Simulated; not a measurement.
C IV, configuration [He] 3d1 (not the ground configuration). Method: Dirac Kohn-Sham, LDA (Slater exchange, Perdew-Wang correlation), spin-unpolarised, spherical densities, finite nucleus; open shells fill j = l - 1/2 first; Fermi nuclear charge, rms radius 2.4702 fm; computed with a radial shooting solver on a logarithmic mesh with Libxc functionals.

X-ray form factor f0, the Fourier transform of the density (f0(0) = 3):

| sin(theta)/lambda (1/angstrom) | f0 (electrons) |
|---|---|
| 0.05 | 2.857 |
| 0.1 | 2.531 |
| 0.15 | 2.210 |
| 0.2 | 1.998 |
| 0.25 | 1.891 |
| 0.3 | 1.839 |
| 0.4 | 1.769 |
| 0.5 | 1.678 |
| 0.6 | 1.568 |
| 0.8 | 1.326 |
| 1 | 1.090 |
| 1.25 | 0.832 |
| 1.5 | 0.627 |
| 2 | 0.354 |

Run time: the calculation behind this took 0.04 s of wall time on one thread (processor not recorded).
